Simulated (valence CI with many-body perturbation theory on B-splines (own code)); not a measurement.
# Energy levels of Ac LXXVI

Computed by relativistic CI+MBPT: four valence electrons over a frozen Dirac-Fock core [Ne], radial functions for each j: 11 s, 11 p, 9 d, 7 f, 5 g, 2 h, 1 i, with the one-electron correlation potential Σ1 (screened to all orders), the two-electron term Σ2, the three-electron term Σ3, Breit, model QED; selected single and double excitations, second order for the rest (own B-spline code, finite nucleus).

The last digits are not significant, and no measured levels were compared; by estimate large intervals hold to a few tenths of a per cent, small ones and those within an open d or f shell to about a per cent.

Levels 46 to 77 of 77, with energies above the lowest level, (3s^2 3p1/2^2) J=0. "Leading %" is the weight of the configuration and term that name the level; weights of strongly mixed levels are sums over their largest components and can fall short. In the jj column 3d3/2^4 stands for four electrons in 3d with j = 3/2. Lifetimes count E1, E2, E3, M1 and M2 decay at the calculated energies, and are blank where another channel may lead or the interval is too uncertain; long ones can be off by a factor of two.

```csv
No.,Configuration,Term,J,E (Ry),Leading %,Lifetime,Leading jj,Second component
46,3s2 3d2,3F,2,175.08,42,27.3 fs,3s^2 3d3/2^2 (59 %),16 % 3s2 3d2 1D
47,3s2 3d2,3P,0,177.42,42,24.8 fs,3s^2 3d3/2^2 (65 %),27 % 3s 3p2 3d 3P
48,3s 3p2 3d,5D,4,177.54,46,17.5 ps,3s 3p1/2 3p3/2 3d5/2 (99 %),35 % 3s 3p2 3d 5F
49,3s 3p2 3d,3P,2,179.50,34,494 fs,3s 3p1/2 3p3/2 3d5/2 (97 %),16 % 3s 3p2 3d 5P
50,3s 3p2 3d,3G,5,179.67,63,28.2 ps,3s 3p1/2 3p3/2 3d5/2 (100 %),37 % 3s 3p2 3d 5F
51,3s 3p2 3d,3F,3,180.35,40,869 fs,3s 3p1/2 3p3/2 3d5/2 (98 %),31 % 3s 3p2 3d 5P
52,3s 3p2 3d,3D,3,181.34,61,488 fs,3s 3p1/2 3p3/2 3d5/2 (97 %),11 % 3s 3p2 3d 5D
53,3s 3p2 3d,3P,1,181.49,34,811 fs,3s 3p1/2 3p3/2 3d5/2 (98 %),28 % 3s 3p2 3d 3D
54,3s 3p2 3d,3F,4,181.71,42,799 fs,3s 3p1/2 3p3/2 3d5/2 (95 %),32 % 3s 3p2 3d 1G
55,3s 3p2 3d,1D,2,182.05,34,300 fs,3s 3p1/2 3p3/2 3d5/2 (95 %),15 % 3s 3p2 3d 3P
56,3s 3p2 3d,3D,3,182.68,38,114 fs,3s 3p1/2 3p3/2 3d5/2 (88 %),13 % 3s 3p2 3d 1F
57,3s 3p2 3d,3F,4,182.94,53,182 fs,3s 3p1/2 3p3/2 3d5/2 (87 %),26 % 3s 3p2 3d 3G
58,3s 3p2 3d,3D,1,183.17,34,264 fs,3s 3p1/2 3p3/2 3d5/2 (88 %),21 % 3s 3p2 3d 1P
59,3s 3p 3d2,5G°,2,183.83,20,1.23 ps,3s 3p1/2 3d3/2^2 (50 %),12 % 3p3 3d 3D°
60,3s 3p2 3d,3S,1,184.33,26,375 fs,3s 3p1/2 3p3/2 3d5/2 (91 %),24 % 3s 3p2 3d 3P
61,3s 3p2 3d,3D,2,184.40,17,257 fs,3s 3p1/2 3p3/2 3d5/2 (76 %),15 % 3s 3p2 3d 1D
62,3s 3p2 3d,1F,3,184.40,35,114 fs,3s 3p1/2 3p3/2 3d5/2 (84 %),20 % 3s 3p2 3d 3F
63,3s 3p2 3d,3P,0,184.57,51,329 fs,3s 3p1/2 3p3/2 3d5/2 (92 %),41 % 3s 3p2 3d 1S
64,3p3 3d,3P°,0,185.31,49,425 fs,3p1/2^2 3p3/2 3d3/2 (76 %),18 % 3p3 3d 5D°
65,3s 3p2 3d,3D,2,185.32,33,67.2 fs,3s 3p1/2 3p3/2 3d5/2 (98 %),26 % 3s 3p2 3d 3P
66,3p3 3d,3F°,3,185.83,18,335 fs,3p1/2^2 3p3/2 3d3/2 (66 %),15 % 3p3 3d 3G°
67,3s 3p 3d2,5G°,2,185.92,34,179 fs,3s 3p1/2 3d3/2^2 (61 %),19 % 3s 3p 3d2 3F°
68,3p3 3d,3D°,1,185.96,32,232 fs,3p1/2^2 3p3/2 3d3/2 (87 %),24 % 3p3 3d 3P°
69,3s 3p 3d2,5G°,3,187.36,17,101 fs,3s 3p1/2 3d3/2^2 (67 %),12 % 3s 3p 3d2 3G°
70,3s2 3d2,3F,3,187.94,70,46.1 fs,3s^2 3d3/2 3d5/2 (70 %),10 % 3s 3p2 3d 3F
71,3s2 3d2,1G,4,188.77,63,57.7 fs,3s^2 3d3/2 3d5/2 (84 %),21 % 3s2 3d2 3F
72,3s2 3d2,3P,2,188.86,37,45.1 fs,3s^2 3d3/2 3d5/2 (74 %),20 % 3s2 3d2 1D
73,3s2 3d2,3P,1,189.27,79,46.9 fs,3s^2 3d3/2 3d5/2 (79 %),8 % 3s 3p2 3d 3P
74,3s 3p 3d2,5D°,0,190.09,38,54.2 fs,3s 3p1/2 3d3/2^2 (76 %),37 % 3s 3p 3d2 3P°
75,3s 3p 3d2,3D°,1,190.20,38,54.5 fs,3s 3p1/2 3d3/2^2 (96 %),30 % 3s 3p 3d2 5F°
76,3s 3p 3d2,3P°,1,190.85,28,60.8 fs,3s 3p1/2 3d3/2^2 (90 %),17 % 3s 3p 3d2 5D°
77,3s 3p 3d2,3D°,2,191.08,26,39.1 fs,3s 3p1/2 3d3/2^2 (86 %),16 % 3s 3p 3d2 5F°
```

The run behind this took 2.4 min of wall time on one thread of Intel Xeon 6975P-C (Granite Rapids). The host was shared with other jobs, which can slow a run.
